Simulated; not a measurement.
The numbers below are computed, except where a source is named.
These are the eigenvalues of the occupied orbitals of an atom or ion with whole-number occupations (eV). Level of theory: non-relativistic Kohn-Sham, PBE, spin-polarised, spherical densities, point nucleus (a radial shooting solver on a logarithmic mesh with Libxc functionals).

1s up: -90539.94
1s down: -90523.75
2s up: -20951.13
2s down: -20926.78
2p up: -20584.68
2p down: -20554.00

Which element is it, and in what charge state? The configuration may be excited. Open shells, if any, are filled with parallel spins first.

Answer. Z = 84, polonium, charge +75: Po75+ in [He] 2s2 2p5. The list shows which subshells hold electrons but not how many an open one holds; the 1s level, -3327.3 hartree, gives Z - s = 81.6 by -(Z - s)^2/2, which with screening narrows Z to a few neighbours, and the depths of the outer levels then fix element, charge and occupations together.

Cost: the run behind this took 0.05 s (wall time) on one thread (processor not recorded).
